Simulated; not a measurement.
```yaml
crystal:
  periodic: [false, false, false]
  atoms:
    - {symbol: Mo, position_ang: [-0.012539, -0.007017, -0.912598]}
    - {symbol: C, position_ang: [0.031154, 0.018287, 2.296161]}
    - {symbol: H, position_ang: [0.059155, 0.034408, 4.364490]}
    - {symbol: Cl, position_ang: [4.119546, -0.006143, -1.972194]}
    - {symbol: Cl, position_ang: [-2.107254, 3.570962, -1.916625]}
    - {symbol: Cl, position_ang: [-2.090061, -3.610496, -1.859233]}
basis:
  gaussian: {orbitals: def2-SVP}
hamiltonian: {xc: {name: r2SCAN0}}
accuracy: high
scf: {omitted_lower_state_checks: [starts]}
output: {forces: true}
```

```sh
$ dft run in.yaml --threads 4 --pin off --events-out ev --progress --plain --max-ram 3916MiB
```

Output, abridged:

```
Functional definition: r2SCAN0
1885 factors; integrals over basis functions are off by at most 4.3e-8 eV
mean field evaluation 1: about -40421.7554 eV, gradient 4.5e1 eV
mean field evaluation 2: about -39490.4158 eV, gradient 3.3e2 eV
mean field evaluation 4: about -39843.7818 eV, gradient 2.8e2 eV
mean field evaluation 8: about -40436.5795 eV, gradient 8.4e0 eV
mean field evaluation 16: about -40437.2330 eV, gradient 5.8e-1 eV
mean field evaluation 32: about -40437.5147 eV, gradient 3.1e-1 eV
mean field -40437.52377161 eV, -1486.0515890685 hartree, gradient 4.2e-8 eV, S^2 0.000000; 0 other end points of the search recorded, 0 dependent functions left out
reference -40437.52377279 eV, -1486.0515891121 hartree; 36, 36 occupied and 68, 68 virtual orbitals, 1885 factors
Total energy: -40437.52377279 eV, -1486.0515891121 hartree
Atom 0 at    -0.012539    -0.007017    -0.912598 Å, force     0.100638     0.008570     1.090015 eV/Å
Atom 1 at     0.031154     0.018287     2.296161 Å, force    -0.049164     0.013597     1.789019 eV/Å
Atom 2 at     0.059155     0.034408     4.364490 Å, force    -0.034714    -0.027191    -3.493775 eV/Å
Atom 3 at     4.119546    -0.006143    -1.972194 Å, force    -0.812988    -0.000292     0.192764 eV/Å
Atom 4 at    -2.107254     3.570962    -1.916625 Å, force     0.399757    -0.690198     0.216516 eV/Å
Atom 5 at    -2.090061    -3.610496    -1.859233 Å, force     0.396471     0.695515     0.205460 eV/Å
Dipole moment:     0.041516     0.012508     1.546120 e Å
Checks for a lower state left out: starts
```

In this input the coordinates are in bohr but typed as ångström. The run converged. The result belongs to that input, not to the species as meant.

In the def2 sets Mo takes a core potential; there is no spin–orbit coupling. The restricted singlet is unstable towards broken spin symmetry in Hartree–Fock (as tested in another run); at RKS r2SCAN0/def2-SVP this wasn't settled.

Cost: the run behind this (6 atoms in its input) took 57 s of wall time on 4 threads of Arm Neoverse V2. The host was shared, so the time is rough. The program was a development build.
